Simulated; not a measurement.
A nudged elastic band was laid between two geometries of CH5BO + FH (10 atoms, charge 0, multiplicity 1).

Computed with an electronic-structure code, RKS PBE/def2-SVP.

```
movable images  : 7
climbing image  : yes
spring          : 5.0 eV/Å²
optimiser       : quadratic models (default)
start path      : through a guess of the saddle point
force threshold : 0.05 eV/Å
iteration limit : 60
end points      : relaxed
```

First end point:

```xyz
10
Properties=species:S:1:pos:R:3
B -0.069 -0.494 -0.017
O -0.465 0.203 1.107
H -1.250 -0.168 1.549
C 1.180 0.014 -0.803
H 1.951 -0.786 -0.853
H 0.907 0.223 -1.861
H 1.617 0.924 -0.346
H -0.725 -1.477 -0.330
F 1.086 2.297 1.537
H 0.457 1.586 1.504
```

Last end point:

```xyz
10
Properties=species:S:1:pos:R:3
B -0.040 0.410 -0.111
O 0.173 -0.012 1.654
H -0.702 -0.379 1.891
C 1.351 0.046 -0.779
H 1.606 -1.028 -0.676
H 1.301 0.261 -1.869
H 2.192 0.645 -0.370
H -1.038 -0.281 -0.335
F -0.320 1.763 0.057
H 0.167 0.897 2.025
```

(1) Which bonds break or form, and what moves?

(2) Give the energies along the band, and the barrier.

(3) What is the geometry of the highest image?

(4) What are the harmonic wavenumbers there?

## Answers

(1) Bonds broken: F9–H10. Bonds formed: B1–F9, O2–H10. CH5BO + FH becomes CH6BFO.

(2) The run converged. The highest image is number 6 of 0 to 8, 10.2 kcal/mol above the first end and 14.9 kcal/mol above the last; the last end lies 4.8 kcal/mol below the first. A vibrational analysis at the climbing image gives one clearly imaginary mode, 648i cm⁻¹: a first-order saddle point. The orbitals stay closed-shell, which can raise the energy where a bond breaks towards radicals; this wasn't checked here.

```tsv
image	path coordinate (Å)	energy (kcal/mol)	F9–H10 (Å)	B1–F9 (Å)	O2–H10 (Å)
0	0.00	0.0	0.95	3.40	1.71
1	0.58	0.4	0.95	3.32	1.71
2	1.15	1.2	0.95	3.17	1.72
3	1.73	1.8	0.95	2.98	1.75
4	2.30	2.0	0.95	2.76	1.79
5	2.88	3.6	0.96	2.32	1.71
6	3.46	10.2	1.11	1.73	1.30
7	4.00	-2.1	1.70	1.44	1.00
8	4.54	-4.8	2.20	1.39	0.98
```

(3) 
```xyz
10
Properties=species:S:1:pos:R:3:forces:R:3
B 0.025 0.121 0.077 0.00 0.00 0.00
O 0.177 0.005 1.585 0.00 0.01 0.00
H -0.620 -0.405 1.969 0.00 -0.01 0.00
C 1.372 0.008 -0.726 0.00 0.00 0.00
H 1.656 -1.063 -0.815 0.00 0.00 -0.01
H 1.272 0.399 -1.759 0.00 0.00 0.00
H 2.214 0.535 -0.231 0.00 0.00 0.00
H -1.032 -0.327 -0.336 0.00 0.00 0.00
F -0.282 1.792 0.383 0.00 0.01 -0.01
H -0.093 1.257 1.341 0.01 0.00 0.00
```

(4) 648i, 183, 259, 342, 520, 572, 729, 779, 805, 838, 952, 1037, 1105, 1211, 1246, 1315, 1387, 1390, 1935, 2533, 2970, 3053, 3072, 3724 cm⁻¹.

The run took 2.6 min on 2 threads of Intel(R) Xeon(R) Platinum 8259CL CPU @ 2.50GHz (Skylake/Cascade Lake), on a shared host, peak memory 0.14 GiB.
